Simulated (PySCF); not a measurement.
The metal is changed in MF3. All species are isolated molecules in the gas phase. Multiplicities are imposed; where one is given, others were not computed.

Level of theory: TPSS-D3(BJ)/def2-TZVP // TPSS-D3(BJ)/def2-SVP run with PySCF. 

```csv
species,charge on the central atom (Mulliken) (e),spin population on the central atom (Mulliken),mean distance from the central atom to its bonded neighbours (Å),coordination number
"M = Ti, multiplicity 2 ([Ti(F)3])",1.34,1.04,1.763,3
"M = Fe, multiplicity 4",1.18,2.66,1.709,3
"M = Fe, multiplicity 6",1.33,4.14,1.764,3
"M = Zr, multiplicity 2 ([Zr(F)3])",1.33,1.03,1.914,3
"M = Pd, multiplicity 2 ([Pd(F)3])",1.11,0.57,1.870,3
"M = Hf, multiplicity 2 ([Hf(F)3])",1.23,1.05,1.918,3
"M = Pt, multiplicity 2 ([Pt(F)3])",0.96,0.66,1.886,3
```
